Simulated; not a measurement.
## Nudged elastic band run: GeH7OP

The input (input.yaml):

```yaml
crystal:
  periodic: [false, false, false]
  atoms:
    - { symbol: Ge, position_ang: [-0.173218, -0.457884, -0.172188] }
    - { symbol: H, position_ang: [-0.330648, -0.574952, 1.35274] }
    - { symbol: O, position_ang: [1.556087, -0.460998, -0.617556] }
    - { symbol: H, position_ang: [2.023, -1.236588, -0.290044] }
    - { symbol: H, position_ang: [-0.689509, 0.882408, -0.688209] }
    - { symbol: H, position_ang: [-0.887055, -1.633157, -0.859626] }
    - { symbol: P, position_ang: [2.169047, 2.65935, 1.51474] }
    - { symbol: H, position_ang: [2.278251, 1.504405, 0.684944] }
    - { symbol: H, position_ang: [1.417691, 3.380283, 0.540488] }
    - { symbol: H, position_ang: [0.995454, 2.174832, 2.167212] }
basis:
  gaussian: { orbitals: def2-SVP }
hamiltonian:
  xc: r2scanh
  dispersion: d4
neb:
  order_check: false
  images: 7
  f_tol: 0.05
  max_iterations: 60
  spring: 0.1
  final_atoms:
    - { symbol: Ge, position_ang: [0.35506104, 0.38748854, -0.66153664] }
    - { symbol: H, position_ang: [-0.12109028, 0.04195614, 3.47780741] }
    - { symbol: O, position_ang: [1.65670325, -0.4797248, -1.51940195] }
    - { symbol: H, position_ang: [2.26273199, -0.92109963, -0.91464049] }
    - { symbol: H, position_ang: [-0.51734662, 0.93568841, -1.79142068] }
    - { symbol: H, position_ang: [-0.43198376, -0.58581857, 0.23475189] }
    - { symbol: P, position_ang: [1.12498105, 2.14457618, 0.64916907] }
    - { symbol: H, position_ang: [2.12297154, 1.3515899, 1.29166252] }
    - { symbol: H, position_ang: [2.02006781, 2.60538192, -0.36169239] }
    - { symbol: H, position_ang: [-0.11299602, 0.75766091, 3.22780226] }
  initial_path:
    images:
      - { positions_ang: [[-0.173218, -0.457884, -0.172188], [-0.330648, -0.574952, 1.35274], [1.556087, -0.460998, -0.617556], [2.023, -1.236588, -0.290044], [-0.689509, 0.882408, -0.688209], [-0.887055, -1.633157, -0.859626], [2.169047, 2.65935, 1.51474], [2.278251, 1.504405, 0.684944], [1.417691, 3.380283, 0.540488], [0.995454, 2.174832, 2.167212]] }
      - { positions_ang: [[-0.12380292, -0.34935764, -0.13253115], [-0.25543277, -0.4299724, 1.48591695], [1.59438815, -0.34468385, -0.60206175], [2.02962035, -1.16300585, -0.37960749], [-0.69658265, 0.96595468, -0.65865714], [-0.83101785, -1.55289166, -0.77725888], [1.95281876, 2.50706038, 1.33665826], [2.30435666, 1.53966114, 0.92187135], [1.51588358, 3.22642002, 0.32653336], [0.86886869, 1.83851418, 2.11163749]] }
      - { positions_ang: [[-0.07438784, -0.24083128, -0.09287429], [-0.18021755, -0.2849928, 1.61909391], [1.6326893, -0.2283697, -0.58656751], [2.0362407, -1.08942371, -0.46917099], [-0.7036563, 1.04950137, -0.62910527], [-0.7749807, -1.47262631, -0.69489176], [1.73659053, 2.35477076, 1.15857651], [2.33046231, 1.57491729, 1.1587987], [1.61407617, 3.07255703, 0.11257872], [0.74228338, 1.50219635, 2.05606298]] }
      - { positions_ang: [[-0.02497276, -0.13230492, -0.05321744], [-0.10500232, -0.1400132, 1.75227086], [1.67099046, -0.11205555, -0.57107326], [2.04286105, -1.01584156, -0.55873448], [-0.71072996, 1.13304805, -0.59955341], [-0.71894355, -1.39236097, -0.61252463], [1.52036229, 2.20248114, 0.98049477], [2.35656797, 1.61017343, 1.39572605], [1.71226875, 2.91869405, -0.10137592], [0.61569808, 1.16587853, 2.00048846]] }
      - { positions_ang: [[0.02444232, -0.02377857, -0.01356059], [-0.02978709, 0.0049664, 1.88544781], [1.70929161, 0.00425861, -0.55557901], [2.0494814, -0.94225941, -0.64829797], [-0.71780361, 1.21659473, -0.57000154], [-0.6629064, -1.31209562, -0.53015751], [1.30413405, 2.05019152, 0.80241302], [2.38267362, 1.64542957, 1.63265339], [1.81046134, 2.76483107, -0.31533056], [0.48911277, 0.82956071, 1.94491395]] }
      - { positions_ang: [[0.107097, 0.07903821, -0.1755546], [-0.05261289, 0.01421383, 2.28353771], [1.69614452, -0.11673724, -0.79653475], [2.10279405, -0.93696947, -0.7148836], [-0.66768936, 1.14636815, -0.87535633], [-0.60517574, -1.13052636, -0.33893016], [1.2593458, 2.07378768, 0.76410204], [2.3177481, 1.57196965, 1.54740568], [1.86286295, 2.72496878, -0.32692102], [0.33858557, 0.81158576, 2.26563603]] }
      - { positions_ang: [[0.18975168, 0.18185499, -0.33754861], [-0.07543869, 0.02346127, 2.68162761], [1.68299743, -0.23773309, -1.03749048], [2.1561067, -0.93167952, -0.78146923], [-0.61757511, 1.07614157, -1.18071111], [-0.54744508, -0.94895709, -0.14770281], [1.21455755, 2.09738385, 0.72579105], [2.25282258, 1.49850974, 1.46215796], [1.91526457, 2.68510649, -0.33851148], [0.18805837, 0.79361081, 2.58635811]] }
      - { positions_ang: [[0.27240636, 0.28467176, -0.49954263], [-0.09826448, 0.03270871, 3.07971751], [1.66985034, -0.35872895, -1.27844622], [2.20941934, -0.92638958, -0.84805486], [-0.56746087, 1.00591499, -1.4860659], [-0.48971442, -0.76738783, 0.04352454], [1.1697693, 2.12098002, 0.68748006], [2.18789706, 1.42504982, 1.37691024], [1.96766619, 2.6452442, -0.35010194], [0.03753118, 0.77563586, 2.90708018]] }
      - { positions_ang: [[0.35506104, 0.38748854, -0.66153664], [-0.12109028, 0.04195614, 3.47780741], [1.65670325, -0.4797248, -1.51940195], [2.26273199, -0.92109963, -0.91464049], [-0.51734662, 0.93568841, -1.79142068], [-0.43198376, -0.58581857, 0.23475189], [1.12498105, 2.14457618, 0.64916907], [2.12297154, 1.3515899, 1.29166252], [2.02006781, 2.60538192, -0.36169239], [-0.11299602, 0.75766091, 3.22780226]] }
```

Launched with:

```bash
$ dft run input.yaml --threads 4 --pin off --max-ram 5120MiB --backend cpu --events-out ev --progress --plain --runs-dir out
```

Output, in part (warnings, iteration lines, the closing report on the highest movable image, with atoms numbered from 0):

```
NEB end point (image 0): max|allowed force component| = 7.885e-3 eV/Å (the criterion of neb.relax_end_points is 1.000e-2)
NEB end point (image 8): max|allowed force component| = 2.852e-2 eV/Å (the criterion of neb.relax_end_points is 1.000e-2)
NEB iter   1: max|band force component| = 2.319e1 eV/Å  barrier→ = 6.8113 eV  barrier← = 6.7916 eV  Δτ_max = 0.2000 Å  (245 SCF iters)
NEB iter   2: max|band force component| = 7.373e0 eV/Å  barrier→ = 3.6848 eV  barrier← = 3.6651 eV  Δτ_max = 0.2000 Å  (205 SCF iters)
NEB iter   3: max|band force component| = 3.763e0 eV/Å  barrier→ = 3.2794 eV  barrier← = 3.2597 eV  Δτ_max = 0.1987 Å  (191 SCF iters)
NEB iter   4: max|band force component| = 1.963e0 eV/Å  barrier→ = 3.0707 eV  barrier← = 3.0510 eV  Δτ_max = 0.1995 Å  (191 SCF iters)
NEB iter   5: max|band force component| = 9.046e-1 eV/Å  barrier→ = 3.0412 eV  barrier← = 3.0215 eV  Δτ_max = 0.1761 Å  (186 SCF iters)
NEB iter   6: max|band force component| = 5.100e-1 eV/Å  barrier→ = 2.9678 eV  barrier← = 2.9481 eV  Δτ_max = 0.2000 Å  (172 SCF iters)
NEB iter   7: max|band force component| = 1.143e0 eV/Å  barrier→ = 2.9014 eV  barrier← = 2.8817 eV  Δτ_max = 0.1001 Å  (175 SCF iters)
NEB iter   8: max|band force component| = 5.363e-1 eV/Å  barrier→ = 2.8808 eV  barrier← = 2.8611 eV  CI = image 4  Δτ_max = 0.2000 Å  (170 SCF iters)
NEB iter   9: max|band force component| = 6.758e-1 eV/Å  barrier→ = 3.0894 eV  barrier← = 3.0697 eV  CI = image 4  Δτ_max = 0.2000 Å  (175 SCF iters)
NEB iter  10: max|band force component| = 2.138e0 eV/Å  barrier→ = 3.0209 eV  barrier← = 3.0012 eV  CI = image 4  Δτ_max = 0.1022 Å  (178 SCF iters)
NEB iter  11: max|band force component| = 2.878e-1 eV/Å  barrier→ = 2.9856 eV  barrier← = 2.9659 eV  CI = image 4  Δτ_max = 0.2000 Å  (173 SCF iters)
NEB iter  12: max|band force component| = 3.957e-1 eV/Å  barrier→ = 2.8888 eV  barrier← = 2.8691 eV  CI = image 4  Δτ_max = 0.1000 Å  (179 SCF iters)
NEB iter  13: max|band force component| = 3.617e-1 eV/Å  barrier→ = 2.8564 eV  barrier← = 2.8367 eV  CI = image 4  Δτ_max = 0.1007 Å  (172 SCF iters)
NEB iter  14: max|band force component| = 2.528e-1 eV/Å  barrier→ = 2.8304 eV  barrier← = 2.8107 eV  CI = image 4  Δτ_max = 0.1000 Å  (175 SCF iters)
NEB iter  15: max|band force component| = 2.078e-1 eV/Å  barrier→ = 2.8206 eV  barrier← = 2.8009 eV  CI = image 4  Δτ_max = 0.1000 Å  (168 SCF iters)
NEB iter  16: max|band force component| = 2.421e-1 eV/Å  barrier→ = 2.8061 eV  barrier← = 2.7864 eV  CI = image 4  Δτ_max = 0.0503 Å  (170 SCF iters)
NEB iter  17: max|band force component| = 2.747e-1 eV/Å  barrier→ = 2.7979 eV  barrier← = 2.7782 eV  CI = image 4  Δτ_max = 0.0251 Å  (167 SCF iters)
NEB iter  18: max|band force component| = 1.956e-1 eV/Å  barrier→ = 2.7939 eV  barrier← = 2.7742 eV  CI = image 4  Δτ_max = 0.0250 Å  (169 SCF iters)
NEB iter  19: max|band force component| = 1.601e-1 eV/Å  barrier→ = 2.7898 eV  barrier← = 2.7701 eV  CI = image 4  Δτ_max = 0.0508 Å  (169 SCF iters)
NEB iter  20: max|band force component| = 1.347e-1 eV/Å  barrier→ = 2.7818 eV  barrier← = 2.7621 eV  CI = image 4  Δτ_max = 0.0507 Å  (166 SCF iters)
NEB iter  21: max|band force component| = 1.901e-1 eV/Å  barrier→ = 2.7739 eV  barrier← = 2.7542 eV  CI = image 4  Δτ_max = 0.0252 Å  (167 SCF iters)
NEB iter  22: max|band force component| = 1.580e-1 eV/Å  barrier→ = 2.7699 eV  barrier← = 2.7502 eV  CI = image 4  Δτ_max = 0.0252 Å  (169 SCF iters)
NEB iter  23: max|band force component| = 1.334e-1 eV/Å  barrier→ = 2.7659 eV  barrier← = 2.7462 eV  CI = image 4  Δτ_max = 0.0252 Å  (170 SCF iters)
NEB iter  24: max|band force component| = 1.325e-1 eV/Å  barrier→ = 2.7618 eV  barrier← = 2.7421 eV  CI = image 4  Δτ_max = 0.0508 Å  (170 SCF iters)
NEB iter  25: max|band force component| = 1.307e-1 eV/Å  barrier→ = 2.7540 eV  barrier← = 2.7343 eV  CI = image 4  Δτ_max = 0.0507 Å  (168 SCF iters)
NEB iter  26: max|band force component| = 1.296e-1 eV/Å  barrier→ = 2.7468 eV  barrier← = 2.7271 eV  CI = image 4  Δτ_max = 0.0506 Å  (167 SCF iters)
NEB iter  27: max|band force component| = 1.744e-1 eV/Å  barrier→ = 2.7401 eV  barrier← = 2.7204 eV  CI = image 4  Δτ_max = 0.0251 Å  (168 SCF iters)
NEB iter  28: max|band force component| = 1.525e-1 eV/Å  barrier→ = 2.7369 eV  barrier← = 2.7172 eV  CI = image 4  Δτ_max = 0.0251 Å  (174 SCF iters)
NEB iter  29: max|band force component| = 1.178e-1 eV/Å  barrier→ = 2.7339 eV  barrier← = 2.7142 eV  CI = image 4  Δτ_max = 0.0251 Å  (172 SCF iters)
NEB iter  30: max|band force component| = 1.134e-1 eV/Å  barrier→ = 2.7309 eV  barrier← = 2.7112 eV  CI = image 4  Δτ_max = 0.0251 Å  (170 SCF iters)
NEB iter  31: max|band force component| = 1.063e-1 eV/Å  barrier→ = 2.7281 eV  barrier← = 2.7084 eV  CI = image 4  Δτ_max = 0.0252 Å  (169 SCF iters)
NEB iter  32: max|band force component| = 9.979e-2 eV/Å  barrier→ = 2.7254 eV  barrier← = 2.7057 eV  CI = image 4  Δτ_max = 0.0252 Å  (167 SCF iters)
NEB iter  33: max|band force component| = 9.192e-2 eV/Å  barrier→ = 2.7230 eV  barrier← = 2.7033 eV  CI = image 4  Δτ_max = 0.0507 Å  (170 SCF iters)
NEB iter  34: max|band force component| = 7.941e-2 eV/Å  barrier→ = 2.7185 eV  barrier← = 2.6988 eV  CI = image 4  Δτ_max = 0.0504 Å  (161 SCF iters)
NEB iter  35: max|band force component| = 8.832e-2 eV/Å  barrier→ = 2.7148 eV  barrier← = 2.6951 eV  CI = image 4  Δτ_max = 0.0251 Å  (164 SCF iters)
NEB iter  36: max|band force component| = 7.119e-2 eV/Å  barrier→ = 2.7131 eV  barrier← = 2.6934 eV  CI = image 4  Δτ_max = 0.0503 Å  (170 SCF iters)
NEB iter  37: max|band force component| = 5.791e-1 eV/Å  barrier→ = 2.7105 eV  barrier← = 2.6908 eV  CI = image 4  Δτ_max = 0.0251 Å  (160 SCF iters)
NEB iter  38: max|band force component| = 2.019e-1 eV/Å  barrier→ = 2.7090 eV  barrier← = 2.6893 eV  CI = image 4  Δτ_max = 0.0502 Å  (164 SCF iters)
NEB iter  39: max|band force component| = 5.785e-2 eV/Å  barrier→ = 2.7069 eV  barrier← = 2.6871 eV  CI = image 4  Δτ_max = 0.0997 Å  (161 SCF iters)
NEB iter  40: max|band force component| = 9.827e-2 eV/Å  barrier→ = 2.7050 eV  barrier← = 2.6853 eV  CI = image 4  Δτ_max = 0.0503 Å  (163 SCF iters)
NEB iter  41: max|band force component| = 6.320e-2 eV/Å  barrier→ = 2.7040 eV  barrier← = 2.6843 eV  CI = image 4  Δτ_max = 0.0251 Å  (164 SCF iters)
NEB iter  42: max|band force component| = 4.056e-2 eV/Å  barrier→ = 2.7034 eV  barrier← = 2.6837 eV  CI = image 4  Δτ_max = 0.0000 Å  (345 SCF iters)
Total energy: -67951.14122205 eV, -2497.1583809725 hartree
Atom 0 at     0.097361     0.078035     0.018198 Å, force     0.023331    -0.008372    -0.009259 eV/Å
Atom 1 at    -0.849772     0.631852     1.431464 Å, force     0.011328     0.003805    -0.007484 eV/Å
Atom 2 at     1.387798     0.104226    -1.237533 Å, force    -0.020611     0.004700     0.025481 eV/Å
Atom 3 at     2.229377    -0.242404    -0.918592 Å, force    -0.002034     0.006103    -0.004210 eV/Å
Atom 4 at    -1.035185     0.579338    -0.870308 Å, force    -0.005959    -0.007020    -0.003825 eV/Å
Atom 5 at     0.208879    -1.286516     0.701890 Å, force    -0.008512     0.007502     0.000809 eV/Å
Atom 6 at     1.691992     1.936707     1.488600 Å, force     0.009242     0.012972     0.003219 eV/Å
Atom 7 at     2.617368     0.858473     1.386064 Å, force     0.002422    -0.006919     0.000682 eV/Å
Atom 8 at     1.905436     2.410675     0.165375 Å, force     0.003383     0.000475     0.000114 eV/Å
Atom 9 at     0.105846     1.167312     1.467342 Å, force    -0.012590    -0.013246    -0.005528 eV/Å
Dipole moment:     0.041884    -0.278964     0.038848 e Å
```

The forces met the threshold. Neighbouring images differ by up to 2.6 eV, so the band resolves the path poorly. Another band between the same ends (7 images) ends at a top of the same energy, where a vibrational analysis finds 1 clearly imaginary mode. The orbitals stay closed-shell, which can raise the energy where a bond breaks towards radicals; this wasn't checked here.

Final band (atoms are numbered from 1 in the order of the input):

| image | path coordinate (Å) | energy (kcal/mol) | Ge1–H2 (Å) | P7–H10 (Å) | Ge1–P7 (Å) |
| --- | --- | --- | --- | --- | --- |
| 0 | 0.00 | 0.0 | 1.54 | 1.43 | 4.25 |
| 1 | 1.40 | 0.7 | 1.54 | 1.43 | 4.37 |
| 2 | 2.81 | 1.1 | 1.54 | 1.43 | 4.21 |
| 3 | 4.12 | 15.2 | 1.56 | 1.44 | 3.53 |
| 4 | 5.21 | 62.3 | 1.79 | 1.76 | 2.86 |
| 5 | 6.76 | 3.2 | 2.74 | 2.61 | 2.34 |
| 6 | 8.31 | 0.5 | 3.85 | 3.73 | 2.32 |
| 7 | 9.86 | 0.4 | 4.32 | 3.21 | 2.32 |
| 8 | 11.40 | 0.5 | 4.18 | 3.18 | 2.32 |

Time of the run: 7.4 min on 4 threads of AMD EPYC 7B13 (Zen 3) (shared host), peak memory 0.27 GiB.
